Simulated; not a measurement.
Reaction (redistribution): `C[O][Al]([OH])[CH2]Cl` + `CB(F)O[SiH3]` → `[CH3][Al]([OH])[CH2]Cl` + `COB(F)O[SiH3]`

Computed with an electronic-structure code on PBE0-D4/def2-TZVP structures; ΔE is electronic, products minus reactants. CCSD(T)/CBS is the MP2 limit (def2-TZVPP, def2-QZVPP) plus CCSD(T) − MP2 in def2-TZVPP, frozen cores. Functionals use def2-TZVPP. One conformer a species, not always the lowest. Close contacts that the SMILES don't draw, and that count in the energies: Cl···Al 2.60 Å in `[CH3][Al]([OH])[CH2]Cl`.

```tsv
level	ΔE (kJ/mol)
ωB97X-V	9.8
HF/CBS(def2)	12.7
```

(1) What does CCSD(T)/CBS give? (An estimate is asked.)

Largest T1 diagnostic among the species: 0.012.

## Answers

(1) The program gave: +8.9 kJ/mol. The listed levels differ from it by 0.9, 3.8 kJ/mol.

CCSD(T)/CBS has its own doubt, a few kJ/mol and more with outer-core shells, so smaller differences from it don't rank the levels.

Wall times of runs on species here: PBE0-D4/def2-TZVP vibrational analysis (2 runs), 2 to 3.4 min each. They ran on 4 threads of Arm Neoverse V1. Shared hosts; development build.
